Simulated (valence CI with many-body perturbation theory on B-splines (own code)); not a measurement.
## Cf75+: E2, M1 decay

Method: relativistic CI+MBPT: five valence electrons over a frozen Dirac-Fock core [Ar], a basis of 7 s, 7 p, 8 d, 6 f, 4 g, 1 h functions for each j, with the one-electron correlation potential Σ1 (screened to all orders), the two-electron term Σ2, the three-electron term Σ3, Breit, model QED; selected single and double excitations, second order for the rest (own B-spline code, finite nucleus).

The last digits are not significant, and no measured levels were compared; by estimate large intervals hold to a few tenths of a per cent, small ones and those within an open d or f shell to about a per cent. The list stops below the first excitations out of the core. Only levels of the ground parity were solved; by the run's estimate the other parity begins above the list, which can be wrong where configurations are misplaced.

Lines 1 to 14 of 14 in falling wavelength, among levels below 2961700 cm⁻¹, chosen from the decays that carry over 1 % of a level's rate. Wavelengths and rates use the calculated energies. Electric multipoles are in the length gauge, E1 and E2 with the static RPA response of the core. Weak lines are less certain than strong ones. Lines between different terms over intervals too small for the method are left out, as are lines whose strength nearly cancels. The highest levels of a list are the least certain.

Levels are named by their leading jj configuration (3d3/2^4 stands for four electrons in 3d with j = 3/2), which in mixed levels can hold well under half, so a name can repeat and another be missing. Letters in brackets count levels of one name in rising energy.

```csv
λ vac (Å),Upper,Lower,Type,A (s⁻¹),Branch %
1263,(3d3/2^3 3d5/2^2) J=9/2,(3d3/2^3 3d5/2^2) J=7/2 [a],M1,3.55e+03,6.8
1228,(3d3/2^3 3d5/2^2) J=9/2,(3d3/2^3 3d5/2^2) J=11/2,M1,3.51e+03,6.7
574.3,(3d3/2^3 3d5/2^2) J=1/2,(3d3/2^3 3d5/2^2) J=3/2 [a],M1,7.94e+04,35.3
395.6,(3d3/2^3 3d5/2^2) J=5/2 [b],(3d3/2^3 3d5/2^2) J=5/2 [a],M1,8.22e+04,5.3
49.61,(3d3/2^3 3d5/2^2) J=5/2 [a],(3d3/2^4 3d5/2) J=5/2,M1,2.29e+08,100.0
46.88,(3d3/2^3 3d5/2^2) J=7/2 [a],(3d3/2^4 3d5/2) J=5/2,M1,9.44e+07,99.9
46.12,(3d3/2^3 3d5/2^2) J=3/2 [a],(3d3/2^4 3d5/2) J=5/2,M1,1.99e+08,100.0
45.21,(3d3/2^3 3d5/2^2) J=9/2,(3d3/2^4 3d5/2) J=5/2,E2,4.50e+04,86.4
44.08,(3d3/2^3 3d5/2^2) J=5/2 [b],(3d3/2^4 3d5/2) J=5/2,M1,1.28e+06,83.2
44.08,(3d3/2^3 3d5/2^2) J=5/2 [b],(3d3/2^4 3d5/2) J=5/2,E2,1.69e+05,11.0
43.23,(3d3/2^3 3d5/2^2) J=7/2 [b],(3d3/2^4 3d5/2) J=5/2,M1,6.13e+06,99.8
42.69,(3d3/2^3 3d5/2^2) J=1/2,(3d3/2^4 3d5/2) J=5/2,E2,1.45e+05,64.7
39.15,(3d3/2^3 3d5/2^2) J=3/2 [b],(3d3/2^4 3d5/2) J=5/2,M1,8.72e+06,96.8
39.15,(3d3/2^3 3d5/2^2) J=3/2 [b],(3d3/2^4 3d5/2) J=5/2,E2,1.03e+05,1.1
```

Timing: the run behind this took 82 s on one thread of Arm Neoverse V1. The host was shared, so the time is rough.
